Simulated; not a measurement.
The structure below was handed to an optimiser as a first guess. HI2Si (intended: SMILES I[SiH]I), positions of Si2 and I3 exchanged.

```xyz
4

I     -2.0319    -0.9533    -0.1103
Si     2.0531    -0.9101    -0.1485
I      0.0030     0.3139     0.5149
H     -0.0242     1.5495    -0.2561
```
Charge 0, spin multiplicity 2.

### Question
Describe the outcome of relaxing it with PBE0/def2-TZVP with def2 ECPs, unrestricted.

### Answer
After 40 energy evaluations the energy has fallen by 4.77 eV and it ends as a complex of HI + ISi (closest contact I3···H4 2.9 Å). Against the start: No longer counted as bonds: I1–I3 (2.48 → 4.52 Å), I3–H4 (1.46 → 2.91 Å). Newly counted as bonds: I1–H4 (3.21 → 1.62 Å). The end point (Cs): very flat minimum (lowest mode 14 cm⁻¹; its symmetry is not resolved).

Final geometry:
```xyz
4

I     -2.5095     0.2478    -0.9869
Si     2.5140    -0.2267    -0.5438
I      1.2237    -0.1364     1.5379
H     -1.2281     0.1153    -0.0072
```

Another start of this set ends 2.13 eV lower at this level (the intended structure, SMILES I[SiH]I; Cs). At the end point <S²> = 0.76. On the way the run lingered on a plateau 2.21 eV above its end. Spin–orbit coupling is left out, which matters for heavy atoms. Which piece holds the spin is not read from the run. Distances between the pieces and their soft modes are only loosely converged. Bonds are judged by distance (1.2 times the sum of covalent radii, 1.32 for bridging hydrogen, 1.5 where pieces are held stiffly; atoms across a flat four-ring of two O, N, S or halogen bridges, and doubly bridged s-block atoms, are not joined).
